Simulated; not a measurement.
Computed with an electronic-structure code on PBE0-D4/def2-TZVP structures; ΔE is electronic, products minus reactants. CCSD(T)/CBS adds triple-zeta CCSD(T) − MP2 to the extrapolated MP2 energy (def2 sets, frozen cores). DFT in def2-TZVPP. For Ga, Se outer-core shells are correlated without core-valence functions, which leaves a few kJ/mol of doubt a bond. Scalar relativity is left out up to krypton. Each species was taken in one conformer, which may not be the lowest.

`C[Se][GaH2]` + `C=C=CO` → `C=C=COC` + `[GaH2][SeH]`  (substitution at a C–Se bond)

`C[Se][GaH2]`:

Cartesian coordinates in Å:
```
C -0.957 1.087 -0.056
Se -1.063 -0.843 0.271
Ga 1.165 -1.408 0.082
H -1.344 1.606 0.818
H -1.566 1.322 -0.927
H 0.074 1.383 -0.236
H 1.537 -2.910 0.280
H 2.155 -0.237 -0.233
```

`C=C=CO`:

```xyz
8

C     1.199   -0.613   -0.769
C     0.101   -0.285   -0.151
C    -1.004    0.033    0.465
O    -1.295    1.233    1.042
H     1.320   -0.461   -1.839
H     2.041   -1.055   -0.240
H    -1.819   -0.674    0.570
H    -0.543    1.823    0.922
```

`C=C=COC`:

```xyz
11

C     1.315   -1.302   -0.913
C     0.180   -0.676   -0.798
C    -0.979   -0.074   -0.728
O    -1.384    0.814    0.210
C    -0.431    1.101    1.209
H     2.144   -0.882   -1.478
H     1.483   -2.271   -0.449
H    -1.751   -0.255   -1.468
H    -0.893    1.820    1.883
H     0.476    1.530    0.771
H    -0.159    0.195    1.761
```

`[GaH2][SeH]`:

Z-matrix (Å, degrees):
```
Ga
Se 1 2.322
H 1 1.560 2 118.4
H 1 1.560 2 115.1 3 -180.0
H 2 1.468 1 93.6 3 -0.0
```

```csv
level,ΔE (kcal/mol)
r2SCAN,6.3
MP2/def2-TZVPP,7.5
```

Question: What does CCSD(T)/CBS give? (Best estimate.)

Answer: the program gave: +7.2 kcal/mol. The listed levels differ from it by -0.9, 0.3 kcal/mol.

Largest T1 diagnostic among the species: 0.013.

In def2-TZVPP, CCSD(T) changes the Hartree–Fock value by +2.2 kcal/mol (the triples alone add +0.3 kcal/mol) and MP2 changes it by +3.2 kcal/mol.

CCSD(T)/CBS has its own doubt, a few kJ/mol and more with outer-core shells, so smaller differences from it don't rank the levels.

Wall-clock times of runs on species here (5 to 11 atoms): PBE0-D4/def2-TZVPP single point (4 runs), 2 to 2.4 s each; PBE0-D4/def2-TZVP relaxation (4 runs), 12 to 37 s each; CCSD(T)/def2-TZVPP single point (4 runs), 22 s to 2 min each; PBE0-D4/def2-TZVP vibrational analysis (3 runs), 51 to 91 s each. They ran on 2 to 4 threads of AMD EPYC 7R43 or Arm Neoverse V1 (where recorded). Some hosts were shared, so the times are rough. The program was a development build.
